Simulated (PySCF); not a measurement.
Gas-phase reaction: 3 Ga(CH3)3.NH3 → 3 GaH3.NH3 + C5H6 (cyclopentadiene) + 2 C2H6

Method: PySCF energies (xtb for GFN2) plus ideal-gas RRHO corrections (1 bar). † marks an energy on the PBE0/def2-TZVP geometry and frequencies; other levels use their own. MP2 and CCSD(T) freeze the core. 6-31G* has spherical d functions here. All species are closed-shell singlets. Ga: all electrons, no relativistic terms. Adducts (Ga(CH3)3.NH3, GaH3.NH3) have no counterpoise correction, and HF, PBE, BLYP, B3LYP and PBE0 lack dispersion. GaH3.NH3: computed as isolated molecules; such fragments, hydroxides, amides, oligomers or adducts are transient or little studied in the gas. MP2 isn't extrapolated to the basis-set limit; its ΔH°(298 K) is 333.2 kJ in def2-SVP and 432.7 kJ in def2-TZVPP. CCSD(T) isn't extrapolated to the basis-set limit. The harmonic model lacks anharmonicity and excited electronic states, which grow with temperature; levels with a mode under 35 cm⁻¹ are left out. Internal rotation in C2H6 is treated as a harmonic vibration of one conformer, which makes the entropy rough. Soft modes under 120 cm⁻¹ make the harmonic entropy rough for Ga(CH3)3.NH3, GaH3.NH3. Warning, point group unlike the PBE0 one: C5H6 (cyclopentadiene) (GFN2-xTB).

```
level               ΔE electronic, kJ  ΔH°(298 K), kJ  ΔS°(298 K), J/K  ΔG°(1800 K), kJ
------------------  -----------------  --------------  ---------------  ---------------
BLYP/def2-TZVP†                   335             280              307             -175
CCSD(T)/def2-SVP†                 351             295              307             -159
GFN2-xTB                          -45             -97              272             -487
HF/6-31G*                         297             238              317             -237
HF/def2-TZVP†                     304             249              307             -206
M06-2X/def2-TZVP†                 480             425              307              -30
MP2/def2-SVP†                     389             333              307             -121
LDA/def2-TZVP†                    432             377              307              -78
ωB97M-V/def2-TZVP†                424             369              307              -86
```
ΔH° is lowest at GFN2-xTB and highest at M06-2X/def2-TZVP†. No reference value is set beside these.
